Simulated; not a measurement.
The helium ion He+, configuration 2p1 (not the ground configuration).

All-electron calculation, non-relativistic Kohn-Sham, SCAN, spin-unpolarised, spherical densities, point nucleus; meta-GGA in the generalised Kohn-Sham scheme; without spin polarisation the odd electron is poorly described. Program: a radial shooting solver on a logarithmic mesh with Libxc functionals.

Energy parts (eV):
part                   energy
total                 -12.498
kinetic                12.104
electron-nucleus      -25.664
Hartree                 4.648
exchange-correlation   -3.585

Orbitals (lengths in bohr, moments of r in powers of bohr; r(90%) holds 90 % of the orbital's charge):
\begin{tabular}{lrrrr}
orbital & occ. & eigenvalue (eV) & <r^4> & r(90%) \\ \hline
2p & 1 & -9.0812 & 135.7 & 4.26 \\
\end{tabular}

The highest occupied level is 2p at -9.081 eV. Summed over all electrons, <r^2> = 8.500 bohr^2, which gives a Langevin (diamagnetic) susceptibility term of -6.73 x 10^-6 cm^3/mol.

Cost: the run behind this took 0.02 s of wall time on one thread (processor not recorded).
